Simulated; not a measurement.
Species: Np17+. Configuration: [Xe] 4f14 5d8 (the NIST ground configuration). Calculated with a radial shooting solver on a logarithmic mesh with Libxc functionals: scalar-relativistic Kohn-Sham, exchange-only LDA, spin-polarised, spherical densities, point nucleus; open shells are filled with parallel spins first (spin-orbit coupling, left out, can overturn this in heavy ions).

Normalised radial functions P(r) = r R(r), r in bohr:

```
   r/bohr * 5s down, o 5d down (the largest magnitude, 1.51, reaches the edge; | marks zero, & curves that meet)
 0.002064                             o   *
 0.003079                             o    *
 0.004593                             o    *
 0.006908                             o    *
  0.01031                             o  *
  0.01537                             *o
  0.02312                        *    | o
  0.03449                     *       |   o
  0.05145                        *    |      o
  0.07737                             |     *   o
   0.1154                             |      o   *
   0.1722                         o*  |
    0.259             * o             |
   0.3863                         o   |   *
   0.5763                             |                 o        *
   0.8667                             |                *    o
    1.293                             |  *     o
    1.929                             *o
```

5s down: eigenvalue -631.53 eV, 4 radial nodes at r = 0.0151, 0.0624, 0.162, 0.366 bohr, <r> = 0.640 bohr, 90 % of the charge inside 0.900 bohr. 5d down: eigenvalue -398.48 eV, 2 radial nodes at r = 0.153, 0.416 bohr, <r> = 0.800 bohr, 90 % of the charge inside 1.14 bohr.

The run behind this took 0.3 s (wall time) on one thread (processor not recorded).
